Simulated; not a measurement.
**A geometry optimisation of C4H8AlB with B3LYP-D3(BJ)/def2-SVP**

The starting geometry of this gas-phase singlet was optimised with GFN2-xTB.

```xyz
14

C    -1.9897    1.9421    0.6508
C     1.0897    1.6532   -0.4020
C     1.7212    0.7564    0.3487
C     1.9874   -0.1154    1.2476
Al   -0.5509    0.7585    1.4079
B     0.7586   -0.5160    2.3197
H     0.4778   -1.6746    2.2291
H     1.0560   -0.2081    3.4361
H    -2.9343    1.8328    1.2013
H    -2.2266    1.7285   -0.4025
H    -1.7394    3.0131    0.6906
H     1.2654    2.7104   -0.2518
H     0.7268    1.3831   -1.3852
H     2.9447   -0.5984    1.3479
```

**Question.** Predict what becomes of its bonds when it is optimised with B3LYP-D3(BJ)/def2-SVP.

**Answer.** It keeps its bonds.

The energy falls by 0.17 eV over 11 steps:

```json
{"step": "1", "E − E(last) (eV)": "0.166"}
{"step": "2", "E − E(last) (eV)": "0.060"}
{"step": "3", "E − E(last) (eV)": "0.036"}
{"step": "4", "E − E(last) (eV)": "0.012"}
{"step": "5", "E − E(last) (eV)": "0.005"}
{"step": "7", "E − E(last) (eV)": "0.001"}
{"step": "8", "E − E(last) (eV)": "0.000"}
{"step": "9", "E − E(last) (eV)": "0.000"}
{"step": "10", "E − E(last) (eV)": "0.000"}
{"step": "11", "E − E(last) (eV)": "0.000"}
```

Final geometry (Å):

```xyz
14

C    -2.0290    1.9486    0.6688
C     1.1685    1.6474   -0.4388
C     1.7403    0.7435    0.3617
C     2.0188   -0.1419    1.2779
Al   -0.5681    0.8162    1.3465
B     0.7877   -0.5202    2.3016
H     0.4137   -1.6785    2.1972
H     1.0025   -0.1845    3.4565
H    -2.9515    1.8181    1.2601
H    -2.2649    1.7070   -0.3828
H    -1.7545    3.0178    0.7019
H     1.2719    2.7247   -0.2531
H     0.7345    1.3634   -1.4066
H     3.0170   -0.5958    1.3475
```

No frequencies were run, so the end isn't proven a minimum. Run with an electronic-structure code, 34 s on 2 threads of Intel(R) Xeon(R) 6975P-C (Granite Rapids), on a shared host.
